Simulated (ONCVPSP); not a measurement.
**thorium (Th) ONCV: all-electron and pseudo phase curves**

* Element: thorium
* Generator: ONCVPSP 4.0.1
* Type: optimised norm-conserving Vanderbilt (ONCV)
* Functional: PBE
* Relativity: scalar-relativistic
* Frozen core: [Xe] 4f14 5d10
* Valence charge: 12
* Reference configuration: 6s2 6p6 6d2 7s0.5 (charge +1.5)
* Partial waves: 6s+7s: rc 2.20 bohr, ncon 4, nbas 8, qcut 5.3 1/bohr, 3 projectors, debl 3.1 Ha; 6p: rc 3.00 bohr, ncon 4, nbas 8, qcut 5.2 1/bohr, 2 projectors, debl 3.4 Ha; 6d: rc 3.50 bohr, ncon 4, nbas 9, qcut 3.5 1/bohr, 1 projector; f scattering state at 0.21 Ha: rc 3.45 bohr, ncon 3, nbas 6, qcut 3.6 1/bohr, 2 projectors, debl 2.6 Ha
* Local potential: polynomial inside 1.50 bohr (lpopt 3, dvloc0 1 Ha)
* Core correction: none

In the p channel the program set the typed energies aside and used -1.200, 0.050 Ha. In the f channel the program set the typed energies aside and used -0.482, 2.118 Ha.

The phase is arctan(r·R′/R) of the radial function R(r), unwrapped; energies in Ha, scanned from -4 to 5 Ha. A pole is an energy at which the radial function vanishes at the test radius. The pseudo phase is shifted by a multiple of π to meet the all-electron one at the reference energy, and phase errors are pseudo minus all-electron; the curves can meet again beyond the range given. Levels narrower than the energy grid can be missing from the lists of poles. Where the grid stepped over a known ghost or core level, its pole and its step of π were put in at the level’s energy.

```tsv
channel	radius (bohr)	reference energy (Ha)	poles, all-electron	poles, pseudo	unbroken range about the reference energy with phases within 0.05 rad	phase error 1 Ha above the reference energy (rad)
s	2.23	-0.45	-1.60, 4.30	-1.60, 4.31	below 3.2	-0.000
p	3.05	-1.20	-1.07, 1.80	-1.07, 1.72, 3.02	below 2.2	-0.000
d	3.56	-0.43	-3.69, -0.20, 1.86	-0.20, 1.24, 2.84	-3.7 to 0.2	-0.686
f	3.49	-0.48	-0.45, 1.05, 3.46	-0.43, 3.75	-0.5 to -0.5	+2.664
```

Note: no bound ghost flagged; GHOST(+) flagged for f at 56.9 eV, s at 88.7 eV.

Phases in the f channel:

```json
{"E (Ha)": "-3.98", "all-electron": "1.455", "pseudo": "1.472"}
{"E (Ha)": "-3.50", "all-electron": "1.446", "pseudo": "1.467"}
{"E (Ha)": "-3.02", "all-electron": "1.435", "pseudo": "1.460"}
{"E (Ha)": "-2.54", "all-electron": "1.420", "pseudo": "1.453"}
{"E (Ha)": "-2.06", "all-electron": "1.399", "pseudo": "1.443"}
{"E (Ha)": "-1.58", "all-electron": "1.366", "pseudo": "1.430"}
{"E (Ha)": "-1.10", "all-electron": "1.303", "pseudo": "1.408"}
{"E (Ha)": "-0.62", "all-electron": "1.004", "pseudo": "1.296"}
{"E (Ha)": "-0.14", "all-electron": "-2.150", "pseudo": "-1.715"}
{"E (Ha)": "0.34", "all-electron": "-4.194", "pseudo": "-1.769"}
{"E (Ha)": "0.82", "all-electron": "-4.634", "pseudo": "-1.837"}
{"E (Ha)": "1.30", "all-electron": "-4.789", "pseudo": "-1.989"}
{"E (Ha)": "1.78", "all-electron": "-5.098", "pseudo": "-2.710"}
{"E (Ha)": "2.26", "all-electron": "-7.452", "pseudo": "-4.241"}
{"E (Ha)": "2.74", "all-electron": "-7.744", "pseudo": "-4.556"}
{"E (Ha)": "3.22", "all-electron": "-7.825", "pseudo": "-4.655"}
{"E (Ha)": "3.70", "all-electron": "-7.881", "pseudo": "-4.708"}
{"E (Ha)": "4.18", "all-electron": "-7.950", "pseudo": "-4.746"}
{"E (Ha)": "4.66", "all-electron": "-8.158", "pseudo": "-4.779"}
```

The ONCVPSP run behind this took 4.5 s of wall time on one thread (processor not recorded).
